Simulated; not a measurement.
All-electron atom: Md+ in [Rn] 5f12.5 7s1 7p0.5 (fractional occupations, a model configuration). Method: Dirac Kohn-Sham, BLYP, spin-unpolarised, spherical densities, finite nucleus; open shells fill j = l - 1/2 first; Fermi nuclear charge, rms radius 5.89 fm (estimated from 0.836 A^(1/3) + 0.57 fm); computed with a radial shooting solver on a logarithmic mesh with Libxc functionals.

Radial electron density D(r) = 4 pi r^2 rho(r):

r (bohr),D(r) (e/bohr)
0.001328,53.54
0.001843,75.47
0.002579,102.7
0.00358,130.9
0.00497,154.8
0.0069,166.3
0.009578,160.9
0.0133,146.8
0.01846,147.1
0.02562,175.1
0.03557,199.8
0.04977,179.9
0.0691,164.9
0.09592,196.1
0.1332,170.0
0.1848,130.0
0.2566,149.0
0.3562,92.92
0.4945,54.04
0.6864,48.60
0.9605,28.60
1.333,15.00
1.851,5.825
2.57,1.658
3.567,0.6051
4.952,0.2056
6.874,0.03269
9.542,0.001774

D(r) has 4 maxima, at r = 0.00730, 0.0364, 0.104, 0.251 bohr, and minima at 0.0157, 0.0643, 0.180 bohr, inside which lie 2.13, 10.76, 30.25 electrons.

Run time: the calculation behind this needed 0.2 s on one thread (processor not recorded).
